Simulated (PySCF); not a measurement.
Compound: C5H6ClF2O (doublet state).
Geometry (GFN2-xTB, Å), atoms numbered from 1 in this order:
```xyz
15
C5H6ClF2O angstrom
C      1.6754    1.4910   -0.9366
O      1.1113    0.2542   -1.0384
C      0.8121   -0.3948    0.1388
C      0.0334   -1.6645    0.0412
C     -0.6301   -0.4405    0.6205
C     -1.6990    0.2661   -0.1582
F     -1.7020   -0.0354   -1.4628
F     -2.9254   -0.0734    0.2967
Cl    -1.5485    2.0503    0.0021
H      1.9787    1.8989   -1.8784
H      2.1423    1.7828   -0.0131
H      1.5691   -0.2914    0.9139
H      0.2703   -2.4799    0.7053
H     -0.2751   -1.9617   -0.9492
H     -0.8168   -0.3937    1.6850
```

The hyperfine couplings belong to this conformer and change with its torsions.

The species is `[CH2]O[C@@H]1C[C@@H]1C(F)(F)Cl` [radical].

Level of theory: PySCF 2.14.0, UKS B3LYP, pcH-1 on C Cl F H O, non-relativistic, mean-field spin-orbit, GIAO. Geometry: GFN2-xTB, one conformer, isolated molecule. Couplings are sensitive to structure, and on GFN2-xTB geometries they can be far from those on DFT ones. Stability of the SCF solution: not tested.

Principal values of hyperfine tensors in MHz (contact, dipolar and spin–orbit terms together), for some of the nuclei:

```csv
atom,isotope,A1,A2,A3
H10,1H,-85.69,-50.75,-11.97
H11,1H,-83.13,-47.69,-9.57
O2,17O,-86.77,10.60,13.56
C5,13C,7.20,7.25,11.83
Cl9,35Cl,6.29,6.43,12.01
H12,1H,2.96,2.99,13.86
C3,13C,-8.05,-7.00,-3.28
H15,1H,1.02,1.61,5.28
```

(1) Give the isotropic coupling of each nucleus in MHz and in mT (g = 2.0030), and the anisotropic part.

(2) What spin density at the nucleus of H10 lies behind its contact coupling (g_N = 5.58569)?

(3) C1 (13C, g_N = 1.40482) isn't in the table. Its spin density at the nucleus is 0.1254 bohr⁻³. What is its contact coupling?

(4) Name the largest traceless tensor T of the table and describe it.

(5) What first-order splitting does H11 cause when the field lies along A1, A2 or A3 of its tensor (g taken as isotropic, no quadrupole term)?

## Answers

(1) a_iso is a third of the trace, T = A − a_iso, and a(mT) = a(MHz)/(g × 13.996). The tensors hold a spin–orbit part: the run splits a_iso into a_FC + a_SO, and T includes its anisotropic share.

```csv
atom,a_iso (MHz),a_FC,a_SO,a_iso (mT),T1,T2,T3
H10,-49.47,-49.50,0.03,-1.765,-36.22,-1.28,37.50
H11,-46.80,-46.83,0.03,-1.669,-36.33,-0.90,37.23
O2,-20.87,-20.92,0.05,-0.745,-65.90,31.47,34.43
C5,8.76,8.77,-0.01,0.313,-1.56,-1.51,3.07
Cl9,8.24,8.27,-0.03,0.294,-1.95,-1.82,3.77
H12,6.60,6.60,0.01,0.236,-3.65,-3.61,7.26
C3,-6.11,-6.11,0.00,-0.218,-1.94,-0.89,2.83
H15,2.64,2.64,0.00,0.094,-1.62,-1.02,2.64
```

(2) a_FC = 800.24 MHz bohr³ × g_N × ρ(0)/(2S). With a_FC = -49.50 MHz and 2S = 1, ρ(0) = -0.01107 bohr⁻³. In magnitude that is 3.5 % of the 1/π = 0.318 of a free hydrogen atom.

(3) By the same relation, a_FC = 141.0 MHz. Its full tensor has the principal values 62.97, 64.85, 295.11 MHz.

(4) O2: -65.9, 31.5, 34.4 MHz (the dipolar term alone has -65.9, 31.6, 34.3), nearly axial, close to the ratio +1:+1:−2.

(5) 2 lines (I = 1/2), spaced by |A_i|/(g × 13.996): 2.97, 1.70, 0.34 mT along the axes of A1, A2 and A3.

The PySCF run behind this (15 atoms in its input) needed 3.3 min of wall time on one thread of AMD EPYC, with a peak memory of 0.97 GiB. The host was shared with other jobs, which can slow a run.
